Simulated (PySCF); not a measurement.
acetate (C₂H₃O₂), SMILES CC([O-])=O, charge -1. Atoms are numbered in the order given.

```xyz
7

C     -1.3332    -0.1716     0.0127
C      0.2056     0.0202    -0.0043
O      0.8952    -1.0203    -0.0902
O      0.5930     1.2080     0.0754
H     -1.7356     0.1989     0.9690
H     -1.6122    -1.2272    -0.1163
H     -1.7917     0.4353    -0.7839
```
Charge -1, spin multiplicity 1.

The structure is a stationary point at PBE0-D3(BJ)/def2-SVPD.

All values below come from r2SCAN/def2-TZVPD run with PySCF.

Atomic charges (e):

```
atom  meta-Löwdin    IAO
----  -----------  -----
C1          -0.42  -0.51
C2           0.49   0.52
O3          -0.67  -0.69
O4          -0.68  -0.70
H5           0.10   0.13
H6           0.09   0.12
H7           0.09   0.13
```
